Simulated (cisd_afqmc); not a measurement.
Input (AFQMC/CISD/cc-pVDZ; cisd_afqmc is a phaseless AFQMC code with CISD trial states that reads the integrals written by the unnamed code):

Unnamed-code input:
```python
import cisd_afqmc

open("ham.yaml", "w").write("""\
crystal:
  periodic: [false, false, false]
  atoms:
    - {symbol: H, position_ang: [0.82216483, 0.37755548, 1.10436764]}
    - {symbol: H, position_ang: [1.28980212, 0.96887018, 1.90133485]}
    - {symbol: C, position_ang: [0.27048715, -0.27703572, 0.18344801]}
    - {symbol: O, position_ang: [-0.54551025, 0.20676530, -0.52775428]}
    - {symbol: H, position_ang: [0.62919214, -1.33833375, 0.11564362]}
basis:
  gaussian:
    orbitals: cc-pVDZ
magnetization: {spin_polarized: true, initial_magnetization: 1}
correlation: {method: ccsd, electrons: outside_noble_gas, hamiltonian_folder: ham}
""")
rep = cisd_afqmc.dft("ham.yaml")
e_ccsd = rep["correlation"]["coupled_cluster"]["energy"]["hartree"]
out = cisd_afqmc.run("ham", e_ccsd, trial="CISD", walkers=2000, populations=1, threads=12, dt=0.005, steps=40, early=24, settle=10, least=100,
    cut=5e-5, rank_cut=2e-4, target=0.0004, seconds=1000, seed=4, memory=62639, gpu=True)
```

Output:

```
orbitals 41, occupied [7, 6], factors 226 of 388, rank of the doubles 228 of 448
E(HF) = -114.348453
E(CCSD) on the cut factors = -114.694650, shift to the whole factors -0.000009
Energy of the trial state on the determinant = -114.694656
  tau behind 7.2 of longer steps, mean of the populations' last blocks
   2.0  -114.70765
   4.0  -114.70730
   6.0  -114.70655
   8.0  -114.70782
  10.0  -114.70663
  12.0  -114.70693
  14.0  -114.70930
  16.0  -114.70839
  18.0  -114.70697
  20.0  -114.70839
  22.0  -114.71026
blocks 100 (0 outliers left out), error by blocks joined: 1: 0.00017, 2: 0.00022, 4: 0.00026, 8: 0.00026
E(AFQMC/CISD) = -114.70785 +/- 0.00026
```

The determinant is spin-contaminated: <S^2> is 0.79, 0.04 over the pure value.

The two halves of the walk average -114.70705 and -114.70866 Eh, farther apart than the printed bar allows, so the bar may be too narrow.

The run carries these doubts: halves differ.
